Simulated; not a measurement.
One group Y is varied and pulled off as a radical: drum (HSn)5(YSn)O6(HCO2)6. Gas-phase values, no solvent. Each species was relaxed from one start; no search for lower structures was made at this level. In the def2 sets, heavy atoms carry core potentials. Strings in code marks are SMILES.

Method: PBE0-D3(BJ)/def2-SVP // PBE-D3(BJ)/def2-SVP run with an electronic-structure code. All candidates: neutral, multiplicity 1.

```json
{
  "LUMO": "-1.73 eV",
  "HOMO–LUMO gap": "5.85 eV",
  "HOMO": "-7.58 eV"
}
```

Name which member has these values.
A. drum (HSn)5(allylSn)O6(HCO2)6
B. drum (HSn)5(isopropylSn)O6(HCO2)6
C. drum (HSn)5(n-butylSn)O6(HCO2)6
D. drum (HSn)5(tert-butylSn)O6(HCO2)6

B, drum (HSn)5(isopropylSn)O6(HCO2)6. The others give drum (HSn)5(n-butylSn)O6(HCO2)6: -1.72 eV, 6.07 eV, -7.80 eV; drum (HSn)5(allylSn)O6(HCO2)6: -1.77 eV, 5.32 eV, -7.09 eV; drum (HSn)5(tert-butylSn)O6(HCO2)6: -1.75 eV, 5.68 eV, -7.43 eV
